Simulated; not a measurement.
Reaction (ligand exchange at a B–N bond): `BN=C=O` + `[SiH3][GaH][SH]` → `B[S][GaH][SiH3]` + `N=C=O`

Gas-phase electronic energies from the program, PBE0-D4/def2-TZVP geometries. CBS: MP2 limit from def2 TZ/QZ plus the TZ coupled-cluster correction, frozen cores. This one scheme is used for every species. For Ga outer-core shells are correlated without core-valence functions, which leaves a few kJ/mol of doubt a bond. Scalar relativity is left out up to krypton. One conformer a species, not always the lowest.

```json
{"species": "`BN=C=O`", "MP2/def2-SVP energy (Eh)": "-193.44849"}
{"species": "`[SiH3][GaH][SH]`", "MP2/def2-SVP energy (Eh)": "-2612.63744"}
{"species": "`B[S][GaH][SiH3]`", "MP2/def2-SVP energy (Eh)": "-2637.97407"}
{"species": "`N=C=O`", "MP2/def2-SVP energy (Eh)": "-168.09826"}
```

Question: Work out ΔE.

Answer: ΔE = (-2637.97407) + (-168.09826) − (-193.44849) − (-2612.63744) = 0.01360 Eh = +0.37 eV. CCSD(T)/CBS gives +0.27 eV.

Largest T1 diagnostic among the species: 0.018.

In def2-TZVPP, CCSD(T) changes the Hartree–Fock value by −0.23 eV (the triples alone add −0.04 eV) and MP2 changes it by −0.24 eV. At CCSD(T), def2-SVP lies +0.10 eV from the extrapolated value and def2-TZVPP −0.00 eV.

Wall times of runs on species here (4 to 10 atoms): PBE0-D4/def2-TZVPP single point (4 runs), 1.1 to 6 s each on 2 threads; PBE0-D4/def2-TZVP vibrational analysis (4 runs), 16 s to 2.4 min each on 2 threads, plus one NVIDIA H100 GPU for one of the runs. They ran on AMD EPYC 7R13 or Intel Xeon Platinum 8259CL (where recorded). Some hosts and some GPUs were shared, and the program was a development build.
